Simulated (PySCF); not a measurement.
The group X on BH2-X is varied. All species are isolated molecules in the gas phase. One relaxed conformer stands for each flexible species; it need not be the lowest. Strings in code marks are SMILES.

The vertical ionisation energy (Delta-SCF) from two functionals at the same geometries (M06-2X/def2-TZVP), both in PySCF: PBE-D3(BJ)/def2-TZVP and M06-2X/def2-TZVP. Delta-SCF ions had no search for a lower state. 

```csv
species,PBE-D3(BJ)/def2-TZVP (eV),M06-2X/def2-TZVP (eV)
X = H (`B`),12.91,13.21
X = methylsulfinyl (`BS(C)=O`),8.91,9.00
X = methylamino,10.19,10.35
X = dimethylamino (`CN(B)C`),9.48,9.69
X = methylthio (`BSC`),10.05,10.12
X = fluoromethyl (`BCF`),11.29,11.95
X = trimethylsilyl (`C[Si](C)(B)C`),9.26,9.69
X = methoxycarbonyl (`C(B)(=O)OC`),10.17,10.48
X = mercapto,11.02,10.96
X = carboxy (`O=C(B)O`),10.54,10.85
```

Over these rows, drawn at random from the members with no instability flagged (it was tested for open shells, ions and some series alone), PBE minus M06-2X: mean -0.25 eV, from -0.66 eV to +0.06 eV.
